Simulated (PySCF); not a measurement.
**Telling isomers of C₂H₁₀BN apart by NMR**

Calculated, not measured (PySCF): shielding tensors at PBE0/pcSseg-1 (GIAO), coordinates at the PBE0-D3(BJ)/def2-SVP level, couplings computed with B3LYP/pcJ-1 (spin–dipole term left out of most H,H and C,H couplings). No relativistic terms, one averaged value for each set of equivalent atoms, one conformer, gas phase.

δ = σ(ref) − σ, references computed at the same level: ¹H and ¹³C against TMS. Multiplet labels drop J under 1 Hz and among equivalent protons, and merge close values. Unscaled 3J(H,H) run several per cent high. Couplings to H on boron are left out. Carbons bonded to boron are broad in practice. Shifts are as computed. Against solution values, carbons near 30 ppm lie about +2 ppm off and those near 130 ppm about +5 ppm. Of 1211 compounds with measured shifts, 218 miss one by over three times the rms of a fit or turn the order of signals round; such compounds aren't used in these exercises. Across acyclic CH2–CH2 and CH–CH2 bonds, 3J(H,H) assumes equally populated rotamers. OH and NH positions are gas-phase values without hydrogen bonding to other molecules.

(1) Tabulate the signals of `CC[BH2-][NH3+]`, `[BH3-][NH+](C)C`, `C[BH-](C)[NH3+]` and their relative energies.

(2) What is the quickest way to tell CC[BH2-][NH3+] from [BH3-][NH+](C)C?

(3) What is the quickest way to tell CC[BH2-][NH3+] from C[BH-](C)[NH3+]?

(4) What is the quickest way to tell [BH3-][NH+](C)C from C[BH-](C)[NH3+]?

Results:

(1) 
```tsv
SMILES	carbon types	δC	δH	E rel. (kcal/mol)
CC[BH2-][NH3+]	1×CH2 1×CH3	14.3, 13.5	2.47 (br s, 3H), 2.29 (br, 2H), 0.85 (t, 3H), 0.47 (q, 2H)	9.1
[BH3-][NH+](C)C	2×CH3	44.9	2.42 (br s, 1H), 2.40 (s, 6H), 2.05 (br, 3H)	22.2
C[BH-](C)[NH3+]	2×CH3	8.5	2.52 (br, 1H), 2.23 (br s, 3H), -0.21 (s, 6H)	0.0
```

Energies are electronic energies at PBE0/pcSseg-1 on these geometries, without zero-point or thermal terms, each for the one conformer computed, which needn't be the lowest.

(2) Count the carbon signals: 2 against 1. The first has an sp3 CH2 bonded to B at 13.5 ppm, the second a methyl carbon bonded to N (CH3) at 44.9 ppm. Their most deshielded carbons lie at 14.3 and 44.9 ppm.

(3) Count the carbon signals: 2 against 1. The first has an sp3 CH2 bonded to B at 13.5 ppm, the second a methyl carbon bonded to B (CH3) at 8.5 ppm. Their most deshielded carbons lie at 14.3 and 8.5 ppm.

(4) Both give the same number of carbon signals, with the same numbers of each carbon type, so the positions decide. The first has a methyl carbon bonded to N (CH3) at 44.9 ppm, the second a methyl carbon bonded to B (CH3) at 8.5 ppm.

Wall time of the runs with 14 atoms in the input: PBE0/pcSseg-1 NMR shielding (3 runs), 5.5 to 8.8 s each; B3LYP/pcJ-1 indirect spin-spin coupling (3 runs), 13 to 24 s each. They ran on one thread (processor not recorded). Each time covers all that its run computed.
